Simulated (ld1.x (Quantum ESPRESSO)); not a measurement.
**PBE ultrasoft dataset for Er, fully relativistic all-electron reference.**

ld1.x (Quantum ESPRESSO) 7.5 input, shortened:

```
&input
   title='Er', zed=68., rel=2, dft='PBE', iswitch=3,
   config='[Xe] 4f12 5d0 6s1.75 6p0.25', rel_dist='average'
 /
 &inputp
   pseudotype=3, tm=.true., lloc=-1, rcloc=1.00,
   nlcc=.false.,
   which_augfun='PSQ', rmatch_augfun_nc=.true.
 /
8
5S  1  0   2.00   0.00  2.05  2.45  0.0
6S  2  0   1.75   0.00  2.05  2.45  0.0
5P  2  1   6.00   0.00  2.00  2.45  0.0
6P  3  1   0.25   0.00  2.00  2.45  0.0
5D  3  2   0.00   0.00  2.30  2.45  0.0
5D  3  2   0.00   0.35  2.30  2.45  0.0
4F  4  3  12.00   0.00  1.05  1.30  0.0
4F  4  3   0.00   4.50  1.05  1.30  0.0
 &test
   configts(1)='4f12 5s2 5p6 5d0 6s1.75 6p0.25'
 /
```

Open shells are filled in proportion to 2j + 1 (rel_dist='average').

All-electron outer shells of the reference configuration (PBE, scalar-relativistic, ld1.x):

```tsv
shell	level (eV)	outermost node (bohr)	outermost maximum (bohr)
4p	-314.95	0.27	0.49
4d	-165.74	0.25	0.51
5s	-52.27	0.60	1.11
5p	-26.79	0.65	1.28
6s	-4.06	1.52	3.34
4f	-3.53	–	0.51
6p	-1.32	1.87	4.68
5d	-1.19	0.73	2.08
```

Task: Does the generator finish with these settings?

Result: No. ld1.x (Quantum ESPRESSO) 7.5 stopped with "find_q: problem finding q": no Bessel wave vectors were found that match the logarithmic derivative at the chosen radius.

Timing: the calculation behind this lasted 0.31 s of wall time on one thread (processor not recorded).
